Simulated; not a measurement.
Gas-phase electronic energies from the program, PBE0-D4/def2-TZVP geometries. CBS: MP2 limit from def2 TZ/QZ plus the TZ coupled-cluster correction, frozen cores. Functionals use def2-TZVPP. B3LYP here is the variant with VWN-RPA as its local correlation; programs differ in this. For Ge outer-core shells are correlated without core-valence functions, which leaves a few kJ/mol of doubt a bond. Scalar relativity is left out up to krypton. One conformer a species, not always the lowest.

`F[SiH](F)/C=C\[SiH3]` + `[OH][GeH3]` → `F[SiH](F)[O][GeH3]` + `C=C[SiH3]`  (ligand exchange at the Si–C bond)

```json
{"level": "PBE-D4", "ΔE (kJ/mol)": "-126.4", "difference from CCSD(T)/CBS": "19.1"}
{"level": "r2SCAN-D4", "ΔE (kJ/mol)": "-141.8", "difference from CCSD(T)/CBS": "3.7"}
{"level": "PBE0-D4", "ΔE (kJ/mol)": "-134.9", "difference from CCSD(T)/CBS": "10.6"}
{"level": "ωB97M-V", "ΔE (kJ/mol)": "-143.2", "difference from CCSD(T)/CBS": "2.3"}
{"level": "B2PLYP", "ΔE (kJ/mol)": "-148.9", "difference from CCSD(T)/CBS": "-3.4"}
{"level": "PBE", "ΔE (kJ/mol)": "-129.2", "difference from CCSD(T)/CBS": "16.3"}
{"level": "B3LYP", "ΔE (kJ/mol)": "-147.4", "difference from CCSD(T)/CBS": "-1.9"}
{"level": "HF/def2-TZVPP", "ΔE (kJ/mol)": "-171.1", "difference from CCSD(T)/CBS": "-25.6"}
{"level": "MP2/def2-TZVPP", "ΔE (kJ/mol)": "-147.5", "difference from CCSD(T)/CBS": "-2.0"}
{"level": "SCS-MP2/def2-TZVPP", "ΔE (kJ/mol)": "-150.6", "difference from CCSD(T)/CBS": "-5.1"}
{"level": "CCSD/def2-TZVPP", "ΔE (kJ/mol)": "-150.7", "difference from CCSD(T)/CBS": "-5.2"}
{"level": "CCSD(T)/def2-TZVPP", "ΔE (kJ/mol)": "-146.7", "difference from CCSD(T)/CBS": "-1.2"}
{"level": "HF/def2-QZVPP", "ΔE (kJ/mol)": "-173.2", "difference from CCSD(T)/CBS": "-27.7"}
{"level": "MP2/def2-QZVPP", "ΔE (kJ/mol)": "-147.5", "difference from CCSD(T)/CBS": "-2.0"}
{"level": "HF/CBS(def2)", "ΔE (kJ/mol)": "-173.5", "difference from CCSD(T)/CBS": "-28.0"}
{"level": "MP2/CBS(def2)", "ΔE (kJ/mol)": "-146.3", "difference from CCSD(T)/CBS": "-0.8"}
{"level": "CCSD(T)/CBS", "ΔE (kJ/mol)": "-145.5", "difference from CCSD(T)/CBS": "0"}
```

Largest T1 diagnostic among the species: 0.012.

From PBE to PBE0 (25 % exact exchange), in def2-TZVPP and without D4, ΔE moves by −8.2 kJ/mol. In def2-TZVPP, CCSD(T) changes the Hartree–Fock value by +24.4 kJ/mol (the triples alone add +4.0 kJ/mol) and MP2 changes it by +23.6 kJ/mol.

CCSD(T)/CBS has its own doubt, a few kJ/mol and more with outer-core shells, so smaller differences from it don't rank the levels.

Wall-clock times of runs on species here (6 to 12 atoms): PBE0-D4/def2-TZVPP single point (4 runs), 0.4 to 5.5 s each on 2 to 4 threads, plus one NVIDIA H100 GPU for one of the runs; B97M-V/def2-TZVPP single point (3 runs), 1.1 to 15 s each on 2 to 4 threads; MP2/def2-QZVPP single point (3 runs), 3.5 to 34 s each on 2 to 4 threads, plus one NVIDIA H100 GPU for one of the runs; PBE0-D4/def2-TZVP vibrational analysis (3 runs), 11 s to 3.6 min each on 2 to 4 threads. They ran on various AMD EPYC, Arm Neoverse and Intel Xeon processors (where recorded). Some hosts and some GPUs were shared, and the program was a development build.
